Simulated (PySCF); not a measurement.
## Hs⁷²⁺ (hassium, charge +72) across methods

[Kr], closed-shell 1S. Computed with PySCF 2.14 in an uncontracted even-tempered set (17 s from 14 bohr⁻², ratio 2.5; 14 p from 18 bohr⁻², ratio 2.5; 7 d from 31 bohr⁻², ratio 2.5; 4 f from 85 bohr⁻², ratio 2.7; 4 g from 130 bohr⁻², ratio 2.7), with the spin-free X2C one-electron Hamiltonian (Gaussian nucleus). The B2PLYP total includes its PT2 part (frozen core); its orbital energies are those of the SCF part.

| method | E (hartree) | mean ε 3d (eV) | mean ε 4s (eV) | mean ε 4p (eV) | Σ⟨r²⟩ (bohr²) | ⟨S²⟩ |
| --- | --- | --- | --- | --- | --- | --- |
| PBE | -37834.21 | -10253.9 | -6609.3 | -5854.9 | 0.8197 | 0.000 |
| r2SCAN | -37831.90 | -10267.0 | -6617.0 | -5859.3 | 0.8202 | 0.000 |
| PBEsol | -37823.12 | -10253.1 | -6608.1 | -5854.5 | 0.8199 | 0.000 |
| B2PLYP | -37830.86 | -10316.9 | -6649.3 | -5879.8 | 0.8200 | 0.000 |
| LDA | -37808.47 | -10253.0 | -6606.8 | -5854.5 | 0.8201 | 0.000 |
| PBE0 | -37832.21 | -10284.0 | -6628.4 | -5867.0 | 0.8199 | 0.000 |
| UHF | -37824.17595 | -10371.9 | -6683.8 | -5901.1 | 0.8203 | 0.000 |

Spin-orbit coupling, which splits the p, d and f shells strongly at this Z, is absent.
